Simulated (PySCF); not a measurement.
Isomers of C6H8ClNSi.

All values: PBE0/pcSseg-1 (PySCF) at GFN2-xTB geometries, gas phase, one conformer each.

(1) Rank by LUMO energy, lowest first.
A. `[Cl:1][CH2:2][SiH2:3][c:4]1[cH:5][cH:6][cH:7][cH:8][n:9]1` with Cl1–C2–Si3–C4 180°, C2–Si3–C4–C5 180°
B. `[CH:1]#[C:2][SiH2:3][C@H:4]([CH2:5][Cl:6])[CH2:7][C:8]#[N:9]` with C2–Si3–C4–C5 -65°, Si3–C4–C5–Cl6 172°, Si3–C4–C7–C8 59°
C. `[CH3:1][C:2]#[C:3][CH2:4][Si@@H:5]([Cl:6])[CH2:7][C:8]#[N:9]` with C3–C4–Si5–Cl6 -62°, C4–Si5–C7–C8 59°

(2) Rank by the highest Hirshfeld charge on any atom, highest value first.
A. `[CH2:1]=[CH:2][Si@:3]([Cl:4])([C:5]#[C:6][CH3:7])[N:8]=[CH2:9]` with C1–C2–Si3–Cl4 -121°, C2–Si3–N8–C9 121°
B. `[CH:1]#[C:2][SiH2:3][C@H:4]([CH2:5][Cl:6])[CH2:7][C:8]#[N:9]` with C2–Si3–C4–C5 -65°, Si3–C4–C5–Cl6 172°, Si3–C4–C7–C8 59°
C. `[Cl:1][CH2:2][SiH2:3][c:4]1[cH:5][cH:6][cH:7][cH:8][n:9]1` with Cl1–C2–Si3–C4 180°, C2–Si3–C4–C5 180°
D. `[CH3:1][SiH2:2][c:3]1[cH:4][cH:5][c:6]([Cl:7])[cH:8][n:9]1` with C1–Si2–C3–C4 170°
E. `[N:1]#[C:2][CH2:3][C@@H:4]1[CH:5]=[C:6]1[SiH2:7][CH2:8][Cl:9]` with C2–C3–C4–C5 146°, C5–C6–Si7–C8 -123°, C6–Si7–C8–Cl9 59°

(3) Rank by the lowest Hirshfeld charge on any atom, lowest value first.
A. `[CH3:1][SiH2:2][c:3]1[cH:4][cH:5][c:6]([Cl:7])[cH:8][n:9]1` with C1–Si2–C3–C4 170°
B. `[CH:1]#[C:2][SiH2:3][C@H:4]([CH2:5][Cl:6])[CH2:7][C:8]#[N:9]` with C2–Si3–C4–C5 -65°, Si3–C4–C5–Cl6 172°, Si3–C4–C7–C8 59°
C. `[Cl:1][CH2:2][SiH2:3][c:4]1[cH:5][cH:6][cH:7][cH:8][n:9]1` with Cl1–C2–Si3–C4 180°, C2–Si3–C4–C5 180°
D. `[N:1]#[C:2][CH2:3][C@@H:4]1[CH:5]=[C:6]1[SiH2:7][CH2:8][Cl:9]` with C2–C3–C4–C5 146°, C5–C6–Si7–C8 -123°, C6–Si7–C8–Cl9 59°

## Answers

(1) A (-1.16 eV), B (-0.53 eV), C (0.16 eV).

(2) A (+0.404 e), B (+0.366 e), E (+0.352 e), D (+0.339 e), C (+0.326 e).

(3) D (-0.232 e), B (-0.221 e), A (-0.211 e), C (-0.148 e).

All values together:

| SMILES | μ (D) | HOMO (eV) | LUMO (eV) | lowest IAO charge (e) | highest IAO charge (e) | lowest Hirshfeld charge (e) | highest Hirshfeld charge (e) |
| --- | --- | --- | --- | --- | --- | --- | --- |
| CC#CC[Si@@H](Cl)CC#N | 2.73 | -7.40 | 0.16 | -0.589 (C) | +0.980 (Si) | -0.236 (N) | +0.398 (Si) |
| C=C[Si@](Cl)(C#CC)N=C | 3.82 | -7.12 | -1.12 | -0.526 (N) | +1.173 (Si) | -0.227 (N) | +0.404 (Si) |
| N#CC[C@@H]1C=C1[SiH2]CCl | 3.79 | -7.87 | -1.10 | -0.526 (C) | +0.780 (Si) | -0.232 (N) | +0.352 (Si) |
| C#C[SiH2][C@H](CCl)CC#N | 3.83 | -8.50 | -0.53 | -0.362 (C) | +0.765 (Si) | -0.221 (N) | +0.366 (Si) |
| N#C[C@H]1CC[SiH2]/C1=C/Cl | 4.35 | -7.78 | -1.12 | -0.543 (C) | +0.747 (Si) | -0.229 (N) | +0.349 (Si) |
| ClC[SiH2]c1ccccn1 | 4.26 | -7.39 | -1.16 | -0.520 (C) | +0.774 (Si) | -0.148 (N) | +0.326 (Si) |
| C[SiH2]c1ccc(Cl)cn1 | 1.28 | -7.46 | -1.20 | -0.709 (C) | +0.768 (Si) | -0.211 (C) | +0.339 (Si) |

Conformers: `[CH3:1][C:2]#[C:3][CH2:4][Si@@H:5]([Cl:6])[CH2:7][C:8]#[N:9]` with C3–C4–Si5–Cl6 -62°, C4–Si5–C7–C8 59°; `[CH2:1]=[CH:2][Si@:3]([Cl:4])([C:5]#[C:6][CH3:7])[N:8]=[CH2:9]` with C1–C2–Si3–Cl4 -121°, C2–Si3–N8–C9 121°; `[N:1]#[C:2][CH2:3][C@@H:4]1[CH:5]=[C:6]1[SiH2:7][CH2:8][Cl:9]` with C2–C3–C4–C5 146°, C5–C6–Si7–C8 -123°, C6–Si7–C8–Cl9 59°; `[CH:1]#[C:2][SiH2:3][C@H:4]([CH2:5][Cl:6])[CH2:7][C:8]#[N:9]` with C2–Si3–C4–C5 -65°, Si3–C4–C5–Cl6 172°, Si3–C4–C7–C8 59°; `[N:1]#[C:2][C@H:3]1[CH2:4][CH2:5][SiH2:6]/[C:7]1=[CH:8]/[Cl:9]` with C2–C3–C4–C5 74°, C3–C4–C5–Si6 41°, C4–C5–Si6–C7 -22°, C5–Si6–C7–C8 180°; `[Cl:1][CH2:2][SiH2:3][c:4]1[cH:5][cH:6][cH:7][cH:8][n:9]1` with Cl1–C2–Si3–C4 180°, C2–Si3–C4–C5 180°; `[CH3:1][SiH2:2][c:3]1[cH:4][cH:5][c:6]([Cl:7])[cH:8][n:9]1` with C1–Si2–C3–C4 170°.

Run times: 7 timed runs behind this (PBE0/pcSseg-1 NMR shielding; inputs of 17 atoms) needed 63 to 77 s of wall time each (median 69 s), on one thread of Arm Neoverse N1 or Intel Xeon at 2.5 GHz. The hosts were shared with other jobs, which can slow a run.
